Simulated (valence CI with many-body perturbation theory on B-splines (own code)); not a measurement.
## Ds VII: electric-dipole lines

Level of theory: configuration interaction combined with many-body perturbation theory (CI+MBPT): four valence electrons over a frozen Dirac-Fock core [Rn] 5f14, radial functions for each j: 7 s, 7 p, 8 d, 6 f, 4 g, 1 h, with the one-electron correlation potential Σ1, the two-electron term Σ2, the three-electron term Σ3, Breit, model QED; selected CI, second order for the rest, scaled by the run's own slope (own B-spline code, finite nucleus).

No measured spectrum was set against this ion. As an estimate, terms of the open shell hold to 2 to 4 % of their energy, and close levels can change places; different configurations can be misplaced against each other by 1,000 to 8,000 cm⁻¹. The list stops below the first excitations out of the core. The start configuration was taken from a lighter ion of the sequence.

Lines 351 to 400 of 600 in falling wavelength, among levels below 33.466 eV, chosen from the strongest by gf and those to the six lowest levels. Wavelengths and rates use the calculated energies, so an error of 2000 cm⁻¹ moves a line at 58.26 nm by 1.2 % and its rate by three times that or more. Electric multipoles are in the length gauge, E1 and E2 with the static RPA response of the core. Weak lines are less certain than strong ones. Lines between different terms over intervals too small for the method are left out, as are lines whose strength nearly cancels. Where a level lies close to another of its J and parity, the split of strength between their lines is uncertain. The highest levels of a list are the least certain.

Levels are named by their leading jj configuration (3d3/2^4 stands for four electrons in 3d with j = 3/2), which in mixed levels can hold well under half, so a name can repeat and another be missing. Letters in brackets count levels of one name in rising energy.

```tsv
λ vac (nm)	Upper	Lower	A (s⁻¹)	log gf	Branch %
58.26	(6d3/2^3 7p3/2) J=3	(6d3/2^2 6d5/2^2) J=2 [b]	1.92e+09	-0.16	13.6
58.23	(6d3/2^2 6d5/2 7p3/2) J=2 [d]	(6d3/2 6d5/2^3) J=3 [b]	3.53e+08	-1.05	3.0
58.19	(6d3/2^2 6d5/2 7p3/2) J=3 [d]	(6d3/2^2 6d5/2 7s) J=3 [a]	6.88e+08	-0.61	4.7
58.10	(6d3/2 6d5/2^2 7p1/2) J=3 [d]	(6d3/2^2 6d5/2^2) J=4 [b]	8.71e+08	-0.51	10.7
58.09	(6d3/2 6d5/2^2 7p1/2) J=2 [b]	(6d3/2^2 6d5/2^2) J=3 [a]	1.46e+09	-0.43	27.5
58.09	(6d3/2^2 6d5/2 7p3/2) J=2 [c]	(6d3/2 6d5/2^3) J=2 [a]	1.15e+09	-0.54	9.2
57.90	(6d3/2 6d5/2^2 7p1/2) J=3 [d]	(6d3/2^2 6d5/2^2) J=3 [b]	1.08e+09	-0.42	13.3
57.85	(6d3/2 6d5/2^2 7p1/2) J=5 [b]	(6d3/2^2 6d5/2^2) J=5	2.02e+09	0.05	29.8
57.83	(6d3/2 6d5/2^2 7p1/2) J=2 [d]	(6d3/2^2 6d5/2^2) J=2 [c]	1.54e+09	-0.41	28.8
57.81	(6d5/2^3 7p1/2) J=1	(6d3/2 6d5/2^3) J=2 [a]	1.19e+09	-0.75	9.9
57.81	(6d3/2^2 6d5/2 7p3/2) J=3 [d]	(6d3/2 6d5/2^3) J=2 [a]	3.92e+08	-0.86	2.7
57.69	(6d3/2 6d5/2 7s 7p1/2) J=2	(6d3/2^2 6d5/2 7s) J=3 [a]	5.13e+08	-0.89	5.1
57.66	(6d3/2^3 7p3/2) J=2	(6d3/2^2 6d5/2^2) J=2 [b]	1.48e+09	-0.43	10.5
57.65	(6d5/2^3 7p1/2) J=4	(6d3/2^2 6d5/2^2) J=4 [c]	7.48e+08	-0.47	11.7
57.56	(6d3/2 6d5/2 7s 7p1/2) J=4	(6d3/2^2 6d5/2 7s) J=3 [a]	7.40e+08	-0.48	6.9
57.45	(6d5/2^3 7p1/2) J=2 [b]	(6d3/2 6d5/2^3) J=3 [b]	4.00e+08	-1.00	6.2
57.37	(6d3/2 6d5/2^2 7p1/2) J=3 [b]	(6d3/2^2 6d5/2^2) J=3 [a]	3.09e+08	-0.97	8.4
57.28	(6d3/2^2 6d5/2 7p1/2) J=2 [c]	(6d3/2^3 6d5/2) J=3	2.12e+09	-0.28	37.7
57.28	(6d3/2 6d5/2^2 7p1/2) J=2 [b]	(6d3/2^2 6d5/2^2) J=2 [a]	1.78e+09	-0.36	33.6
57.12	(6d3/2^2 7s 7p1/2) J=2 [b]	(6d3/2^3 7s) J=1	1.51e+09	-0.43	15.1
57.07	(6d3/2^3 7p3/2) J=1	(6d3/2^2 6d5/2^2) J=1	1.01e+09	-0.83	7.1
57.02	(6d3/2 6d5/2^2 7p1/2) J=1 [c]	(6d3/2^3 7s) J=1	7.32e+08	-0.97	10.3
57.02	(6d3/2^2 6d5/2 7p3/2) J=1 [a]	(6d3/2^3 7s) J=2	1.65e+09	-0.62	10.0
56.87	(6d3/2 6d5/2^2 7p1/2) J=4 [c]	(6d3/2^2 6d5/2^2) J=5	1.39e+09	-0.22	27.6
56.86	(6d3/2^2 6d5/2 7p3/2) J=2 [d]	(6d3/2 6d5/2^3) J=2 [a]	4.21e+08	-0.99	3.6
56.80	(6d3/2 6d5/2^2 7p1/2) J=1 [c]	(6d3/2^2 6d5/2^2) J=2 [c]	2.47e+09	-0.45	34.6
56.75	(6d3/2 6d5/2^2 7p1/2) J=1 [b]	(6d3/2^2 6d5/2^2) J=2 [a]	9.05e+08	-0.88	12.8
56.71	(6d3/2^2 6d5/2 7p1/2) J=3 [c]	(6d3/2^3 6d5/2) J=3	2.14e+09	-0.14	43.3
56.70	(6d5/2^3 7p1/2) J=5	(6d3/2^2 6d5/2^2) J=4 [c]	1.59e+08	-1.07	3.1
56.70	(6d3/2^2 6d5/2 7p3/2) J=3 [c]	(6d3/2^2 6d5/2^2) J=2 [d]	3.99e+08	-0.87	3.3
56.35	(6d3/2^2 6d5/2 7p3/2) J=6	(6d3/2 6d5/2^3) J=5	8.89e+08	-0.26	9.3
56.31	(6d3/2 6d5/2^2 7p1/2) J=3 [c]	(6d3/2^2 6d5/2^2) J=3 [a]	1.60e+09	-0.27	25.9
56.30	(6d3/2^2 6d5/2 7p1/2) J=1 [b]	(6d3/2^3 6d5/2) J=1	2.07e+09	-0.53	28.3
56.27	(6d3/2^2 6d5/2 7p3/2) J=5 [a]	(6d3/2 6d5/2^3) J=4 [a]	3.84e+08	-0.70	4.2
56.25	(6d3/2^2 7s 7p1/2) J=3	(6d3/2^2 6d5/2^2) J=4 [b]	1.35e+09	-0.35	31.4
56.24	(6d3/2^2 6d5/2 7p3/2) J=2 [a]	(6d3/2^3 7s) J=2	5.47e+08	-0.89	3.7
56.15	(6d3/2 6d5/2^2 7p1/2) J=1 [b]	(6d3/2^2 6d5/2^2) J=0 [a]	1.46e+09	-0.68	20.7
56.12	(6d5/2^3 7p1/2) J=2 [b]	(6d3/2 6d5/2^3) J=2 [a]	1.14e+09	-0.57	17.8
56.07	(6d3/2^2 6d5/2 7p3/2) J=3 [e]	(6d3/2 6d5/2^3) J=2 [a]	5.90e+08	-0.71	5.2
56.06	(6d3/2^2 6d5/2 7p1/2) J=3 [c]	(6d3/2^3 6d5/2) J=4	9.96e+08	-0.48	20.2
56.04	(6d3/2 6d5/2 7s 7p1/2) J=1	(6d3/2 6d5/2^3) J=2 [a]	6.38e+08	-1.05	6.1
56.01	(6d5/2^3 7p1/2) J=1	(6d3/2 6d5/2^3) J=1 [a]	2.89e+09	-0.39	24.0
56.00	(6d3/2^3 7p3/2) J=2	(6d3/2^2 6d5/2^2) J=1	9.68e+08	-0.64	6.9
55.99	(6d3/2^2 6d5/2 7p1/2) J=2 [c]	(6d3/2^3 6d5/2) J=2	1.96e+09	-0.34	34.8
55.93	(6d3/2^2 6d5/2 7p3/2) J=4 [b]	(6d3/2 6d5/2^3) J=4 [a]	2.71e+08	-0.94	3.2
55.87	(6d3/2 6d5/2^2 7p1/2) J=3 [c]	(6d3/2^2 6d5/2^2) J=4 [a]	4.10e+08	-0.87	6.6
55.86	(6d3/2^2 7s 7p1/2) J=0	(6d3/2^3 7s) J=1	5.61e+09	-0.58	88.3
55.82	(6d3/2^2 7s 7p1/2) J=1 [b]	(6d3/2^3 7s) J=2	1.71e+09	-0.62	26.6
55.72	(6d3/2^2 6d5/2 7p3/2) J=5 [b]	(6d3/2 6d5/2^3) J=5	2.25e+08	-0.94	1.2
55.63	(6d5/2^3 7p1/2) J=2 [a]	(6d3/2 6d5/2^3) J=3 [a]	5.29e+08	-0.91	7.2
```

(1) How does gf follow from A for the line at 55.86 nm?

## Answers

(1) gf = 1.4992 × (2J+1)_upper × A / σ², with σ = 179021 cm⁻¹ and 2J+1 = 1: gf = 0.262.

The run behind this needed 5.1 min on one thread of Arm Neoverse V1. The host was shared, so the time is rough.
